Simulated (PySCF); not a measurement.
**C2H10O2Si2**

C2H10O2Si2 is a small molecule, neutral, singlet. The structure, one conformer, was relaxed in the gas phase by PBE0-D3(BJ)/def2-SVP. No frequency run checks that it is a minimum.

SMILES: C[Si](C)(O)O[SiH3]

```csv
atom,x (Å),y (Å),z (Å)
Si1,-0.595,-0.082,-0.437
C2,-0.664,-1.759,0.360
C3,-1.527,1.226,0.514
O4,0.985,0.436,-0.565
Si5,2.499,0.441,0.089
O6,-1.206,-0.272,-1.970
H7,-0.076,-2.485,-0.222
H8,-1.700,-2.127,0.415
H9,-0.259,-1.730,1.383
H10,-1.109,1.345,1.526
H11,-2.593,0.967,0.611
H12,-1.458,2.203,0.010
H13,3.393,1.272,-0.768
H14,2.476,1.017,1.470
H15,3.051,-0.947,0.168
H16,-1.172,0.498,-2.545
```

Shieldings: GIAO PBE0/pcSseg-1. Shifts are against computed references at the same level: C TMS (σ 184.4 ppm), H TMS (σ 31.27 ppm), Si TMS (σ 352.0 ppm). Core levels by delta-SCF with SCAN, pcX-2 on the ionised atom and pcseg-1 elsewhere, spin-free X2C (2p3/2 is the spin-free 2p value less a third of a first-order spin-orbit splitting); from the vacuum level, for chosen atoms.

Q: Give the shieldings and core levels atom by atom.

A: 
```tsv
atoms	bonded to	σ (ppm)	δ (ppm)	core level (eV)
Si1	2 C + 2 O	350.7	1.3	2p3/2 107.24
C2	1 Si + 3 H	186.4	-2.0	1s 290.16
C3	1 Si + 3 H	183.9	0.5	1s 290.16
O4	2 Si	283.2	-	1s 537.60
Si5	1 O + 3 H	396.0	-44.0	-
O6	1 Si + 1 H	268.8	-	1s 538.29
H7 H8 H9	1 C	31.14	0.13	-
H10 H11 H12	1 C	31.22	0.05	-
H13 H14 H15	1 Si	26.31	4.96	-
H16	1 O	29.76	1.51	-
```

Values are those of this one static structure, with the three H of a rotating XH3 group averaged; atoms that internal rotation interchanges would show their mean in an NMR spectrum.

Q: Which of O4, O6 holds its core electrons tightest, and by how much against the loosest?

A: O6 (bonded to 1 Si + 1 H), by 0.70 eV over O4 (bonded to 2 Si).

Q: By CAM-B3LYP/def2-SVPD (TDDFT singlets, Tamm-Dancoff triplets, ionisation by delta-SCF), where does absorption start, and what does vertical ionisation take?

A: The lowest singlet lies at 7.36 eV (f 0.024), the strongest of the first 6 at 8.54 eV (f 0.077), the lowest triplet at 7.08 eV; vertical ionisation takes 10.30 eV.

Time and hardware: 3 timed runs behind this (inputs of 16 atoms) took 22 s to 3.1 min of wall time each, on one thread of Arm Neoverse V2. Among them: PBE0/pcSseg-1 NMR shielding, 22 s; TDDFT CAM-B3LYP/def2-SVPD, 3.1 min. This isn't a like-for-like benchmark. The hosts were shared with other jobs, which can slow a run.
